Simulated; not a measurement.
Correlation energies from several functionals, in hartree. Species: Fe3+ [Ar] 3d5; Lr3+ [Rn] 5f14; Ne [Ne]. All-electron calculation, non-relativistic Kohn-Sham, r2SCAN, spin-polarised, spherical densities, point nucleus; meta-GGA in the generalised Kohn-Sham scheme. Program: a radial shooting solver on a logarithmic mesh with Libxc functionals. Every spin shell is full or empty, so the densities are truly spherical. Functionals are evaluated on that one density, not self-consistently.

\begin{tabular}{lrrr}
functional & Fe3+ & Lr3+ & Ne \\ \hline
PW92 & -2.0240 & -10.981 & -0.74144 \\
VWN5 & -2.0343 & -11.024 & -0.74502 \\
PZ & -2.0119 & -10.995 & -0.73877 \\
Chachiyo & -1.9849 & -10.872 & -0.72588 \\
PBE & -1.0283 & -6.6229 & -0.34863 \\
PBEsol & -1.1825 & -7.3640 & -0.40992 \\
LYP & -1.0528 & -5.6297 & -0.38331 \\
PW91 & -1.1245 & -7.0831 & -0.37996 \\
OP (B88) & -1.0204 & -5.5639 & -0.37835 \\
TPSS & -1.0324 & -6.6194 & -0.35193 \\
revTPSS & -1.0491 & -6.6632 & -0.36276 \\
SCAN & -1.0186 & -6.6754 & -0.34440 \\
r2SCAN & -1.0258 & -6.6763 & -0.34656 \\
B95 & -1.2274 & -8.2990 & -0.38887 \\
\end{tabular}

Time and hardware: 3 timed runs behind this took 0.09 to 0.3 s of wall time each, on one thread of Arm Neoverse V2. The hosts were shared with other jobs, which can slow a run.
